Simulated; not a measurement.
Reactions of C2H9NOSi (`CC(O)N[SiH3]`).

Computed with an electronic-structure code on PBE0-D4/def2-TZVP structures; ΔE is electronic, products minus reactants. CCSD(T)/CBS is the MP2 limit (def2-TZVPP, def2-QZVPP) plus CCSD(T) − MP2 in def2-TZVPP, frozen cores. This one scheme is used for every species, atoms too. No spin–orbit coupling; open shells (•) take unrestricted orbitals. Spin–orbit coupling would lower the free atoms: a little for C, O, Si. def2 core potentials past Kr. For In outer-core shells are correlated without core-valence functions, so the limit isn't a true one: a few kJ/mol of doubt a bond, and 10 to 20 or more in all where bonds break to atoms. Each species was taken in one conformer, which may not be the lowest.

```json
{"reaction": "`CC(O)N[SiH3]` + `COB(O)S` → `COB(S)O[SiH3]` + `CC(N)O`", "CCSD(T)/CBS(def2) (kJ/mol)": "?"}
{"reaction": "`CC(O)N[SiH3]` → `[CH2]` (triplet) + `OCN[SiH3]`", "CCSD(T)/CBS(def2) (kJ/mol)": "454"}
{"reaction": "`CC(O)N[SiH3]` → 2 C• + 9 H• + N• + O• + Si•", "CCSD(T)/CBS(def2) (kJ/mol)": "5053"}
{"reaction": "`CC(O)N[SiH3]` + `[NH2][AlH][Cl]` → `[SiH3][NH][AlH][Cl]` + `CC(N)O`", "CCSD(T)/CBS(def2) (kJ/mol)": "-7"}
{"reaction": "`CC(O)N[SiH3]` → `CC(N)O` + `[SiH2]`", "CCSD(T)/CBS(def2) (kJ/mol)": "?"}
{"reaction": "`CC(O)N[SiH3]` → `C[SiH2]NCO`", "CCSD(T)/CBS(def2) (kJ/mol)": "-28"}
{"reaction": "`CC(O)N[SiH3]` + `[OH][AlH2]` → `CC(O)[O][AlH2]` + `N[SiH3]`", "CCSD(T)/CBS(def2) (kJ/mol)": "7"}
{"reaction": "`CC(O)N[SiH3]` + `[F][In]([F])[SH]` → `C[S][In]([F])[F]` + `OCN[SiH3]`", "CCSD(T)/CBS(def2) (kJ/mol)": "35"}
{"reaction": "`CC(O)N[SiH3]` + `O[Si](O)(O)F` → `O[Si](O)(F)O[SiH3]` + `CC(N)O`", "CCSD(T)/CBS(def2) (kJ/mol)": "?"}
{"reaction": "`CC(O)N[SiH3]` + `CC=O` → `O=CC[SiH3]` + `CC(N)O`", "CCSD(T)/CBS(def2) (kJ/mol)": "50"}
```

Task: Fill in the missing values. (An estimate is asked.)

Result: the program gave: `CC(O)N[SiH3]` + `COB(O)S` → `COB(S)O[SiH3]` + `CC(N)O`: -41.9 kJ/mol; `CC(O)N[SiH3]` → `CC(N)O` + `[SiH2]`: +280.3 kJ/mol; `CC(O)N[SiH3]` + `O[Si](O)(O)F` → `O[Si](O)(F)O[SiH3]` + `CC(N)O`: -60.3 kJ/mol.

Largest T1 diagnostic: 0.016, for `[F][In]([F])[SH]`.

Wall times of runs on species here (3 to 14 atoms): PBE0-D4/def2-TZVPP single point (19 runs), 0.25 to 5.5 s each on 2 to 4 threads, plus one NVIDIA H100 GPU for one of the runs; MP2/def2-QZVPP single point (13 runs), 4.4 to 43 s each on 2 to 4 threads, plus one NVIDIA H100 GPU for one of the runs; PBE0-D4/def2-TZVP relaxation (19 runs), 1.3 s to 3.8 min each on 2 to 4 threads, plus one NVIDIA H100 GPU for 2 of the runs; PBE0-D4/def2-TZVP vibrational analysis (15 runs), 0.9 s to 3.6 min each on 2 to 4 threads. They ran on various AMD EPYC, Arm Neoverse and Intel Xeon processors (where recorded). Some hosts and some GPUs were shared, so the times are rough. The program was a development build.
